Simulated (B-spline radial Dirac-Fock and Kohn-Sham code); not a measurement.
Electron momentum distribution of No⁵⁹⁺: Compton profiles

System: the No⁵⁹⁺ ion, [Kr] 4d7.

Method: the impulse approximation on configuration-average Dirac-Fock orbitals. Computed with a radial atomic solver. pz is in atomic units of momentum; subshell profiles are per electron, for a selection of subshells; open shells are spread over both j values by their weights.

| pz | J total | J 3p1/2 | J 3d3/2 | J 4p3/2 | J 4d5/2 |
| --- | --- | --- | --- | --- | --- |
| 4.5 | 1.274 | 0.0281 | 0.0209 | 0.0494 | 0.0433 |
| 6.6 | 1.073 | 0.0271 | 0.0208 | 0.0318 | 0.0383 |
| 9.7 | 0.7678 | 0.0238 | 0.0203 | 0.0110 | 0.0229 |
| 14 | 0.4982 | 0.0164 | 0.0181 | 0.00606 | 0.00628 |
| 21 | 0.2840 | 0.00578 | 0.0115 | 0.00322 | 0.00274 |
| 30 | 0.1435 | 0.00136 | 0.00467 | 0.000559 | 0.00176 |
| 45 | 0.05417 | 0.00101 | 0.000815 | 0.000404 | 0.000320 |
| 65 | 0.02013 | 0.000571 | 9.45e-05 | 0.000147 | 3.17e-05 |
| 96 | 0.007049 | 0.000160 | 6.56e-06 | 2.32e-05 | 1.69e-06 |
| 140 | 0.002464 | 3.43e-05 | < 1e-6 | 2.68e-06 | < 1e-6 |

Q: What is the peak value J(0), and which subshell contributes most to it?

A: J(0) = 1.459. The 4p3/2 subshell gives the largest part, 16 %.

Mean momentum ⟨p⟩ by subshell (a.u.): 1s1/2 138, 2s1/2 48.9, 2p1/2 62.8, 2p3/2 46.8, 3s1/2 24.0, 3p1/2 28.4, 3p3/2 23.8, 3d3/2 28.4, 3d5/2 27.1, 4s1/2 14.2, 4p1/2 16.0, 4p3/2 14.2, 4d3/2 16.1, 4d5/2 15.6.
